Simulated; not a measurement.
Total energies of dibenziodolium (C₁₂H₈I⁺) from the program at PBE-D4/def2-SVP, gas phase (1 Eh = 27.2114 eV = 2625.5 kJ/mol). The reference geometry is relaxed at PBE-D4/def2-SVP.

| state | geometry | energy (Eh) |
| --- | --- | --- |
| charge 1 singlet | reference | -758.60832 |
| charge 0 doublet | reference | -758.80175 |
| charge 0 doublet | relaxed at PBE-D4/def2-SVP | -758.81560 |

In the def2 sets I takes a core potential; there is no spin–orbit coupling.

(1) Work out the vertical electron affinity, to the doublet.

(2) How much does the charge 0 doublet relax, and what is the adiabatic electron affinity?

(1) E(charge 1 singlet) − E(charge 0 doublet) = -758.60832 − (-758.80175) = 0.19343 Eh = 5.26 eV.

(2) Relaxation: -758.80175 − (-758.81560) = 0.01385 Eh = 0.38 eV. Adiabatic electron affinity: 0.20728 Eh = 5.64 eV, without zero-point energy.

Timing: 3 timed runs behind this (PBE-D4/def2-SVP single point; inputs of 21 atoms) took 7 to 13 s of wall time each, on 4 threads of Arm Neoverse V1. The hosts were shared with other jobs. The program was a development build.
